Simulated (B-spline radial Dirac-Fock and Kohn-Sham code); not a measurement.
## Bk²¹⁺: scattering cross sections and density moments

System: berkelium as Bk²¹⁺, [Xe] 4f14 5d8.

Calculated with a radial B-spline solver, using Dirac-Fock densities.

| Item | Value |
| --- | --- |
| Sum of ⟨r⟩ | 23.89 bohr |
| Sum of ⟨r²⟩ | 12.44 bohr² |
| Sum of ⟨1/r⟩ | 850.07 per bohr |
| Langevin diamagnetic susceptibility | -9.85 × 10⁻⁶ cm³/mol |
| Lamb shielding (α²/3)Σ⟨1/r⟩ | 15090 ppm |

Coherent scattering is the Thomson cross section weighted by f₀², without anomalous dispersion; incoherent scattering is Klein-Nishina weighted by S. The Lamb formula is the non-relativistic shielding expression. Electron correlation is left out. A dash stands where the photon energy is too low for the impulse approximation behind that column.

```csv
hν (keV),coherent (b),incoherent (b),incoherent per electron (b)
1,3813,–,–
2,3726,–,–
10,2231,8.083,0.106
17.4793,1337,14.17,0.187
50,338.4,25.84,0.340
200,34.10,27.49,0.362
500,6.410,21.12,0.278
1000,1.708,15.79,0.208
```

Incoherent scattering overtakes coherent scattering between 200 and 500 keV.
